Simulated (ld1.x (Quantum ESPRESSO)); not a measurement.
# Building the TM potential for copper (PBE, scalar-relativistic).

ld1.x (Quantum ESPRESSO) 7.5 was run on this input:

```
&input
   title='Cu', zed=29., rel=1, dft='PBE', iswitch=3,
   config='[Ar] 3d10 4s1 4p0',
   nld=3, rlderiv=1.30, eminld=-10.0, emaxld=5.0, deld=0.04
 /
 &inputp
   pseudotype=2, tm=.true., lloc=0,
   nlcc=.true., new_core_ps=.true.,
   file_pseudopw='Cu.UPF', file_wfcaegen='ae.wfc', file_wfcncgen='nc.wfc', file_beta='beta', file_chi='chi'
 /
3
3P  2  1   6.00   0.00  0.90  0.90  0.0
3D  3  2  10.00   0.00  0.90  0.90  0.0
3S  1  0   2.00   0.00  1.20  1.20  0.0
 &test
   configts(1)='3s2 3p6 3d10 4s1 4p0'
 /
```

Command:

```bash
ld1.x < Cu.in > Cu.out
```

Output (shortened: banner, matrices, multipoles, cross overlaps and the repeated all-electron block are left out):

```
[... start of the log left out ...]

     s(1S/1S) =  1.000000  <r> =   0.0521  <r2> =    0.0037  r(max) =   0.0341
     s(2S/2S) =  1.000000  <r> =   0.2352  <r2> =    0.0653  r(max) =   0.1960
     s(2P/2P) =  1.000000  <r> =   0.2064  <r2> =    0.0523  r(max) =   0.1585
     s(3S/3S) =  1.000000  <r> =   0.7119  <r2> =    0.5863  r(max) =   0.6112
     s(3P/3P) =  1.000000  <r> =   0.7494  <r2> =    0.6650  r(max) =   0.6189
     s(3D/3D) =  1.000000  <r> =   1.0474  <r2> =    1.5756  r(max) =   0.6036
     s(4S/4S) =  1.000000  <r> =   2.9362  <r2> =   10.2155  r(max) =   2.2710
     s(4P/4P) =  1.000000  <r> =   5.1791  <r2> =   33.4210  r(max) =   3.6517

     ------------------------ End of All-electron run ------------------------

     --------------------- Generating NC pseudopotential ---------------------

      Generating local pot.: lloc=0, matching radius rcloc =   1.2000

      Computing core charge for nlcc:

       r > 0.33 : true rho core
      Core charge pseudized with two Bessel functions
      Integrated core pseudo-charge :   8.52

      Wfc   3P  rcut= 0.889  Using Troullier-Martins method

      Wfc   3D  rcut= 0.889  Using Troullier-Martins method

     ------------------- End of pseudopotential generation -------------------

     Computing logarithmic derivative in   1.30209

 %%%%%%%%%%%%%%%%%%%%%%%%%%%%%%%%%%%%%%%%%%%%%%%%%%%%%%%%%%%%%%%%%%%%%%%%%%%%%%
     Error in routine run_pseudo (1):
     Errors in PS-KS equation
 %%%%%%%%%%%%%%%%%%%%%%%%%%%%%%%%%%%%%%%%%%%%%%%%%%%%%%%%%%%%%%%%%%%%%%%%%%%%%%

     stopping ...
```

The run stopped because the pseudo-atom solver did not find the valence states with the expected number of nodes, which is the usual sign of a ghost state.

The run took about 0.3 s on one core of a shared server CPU.
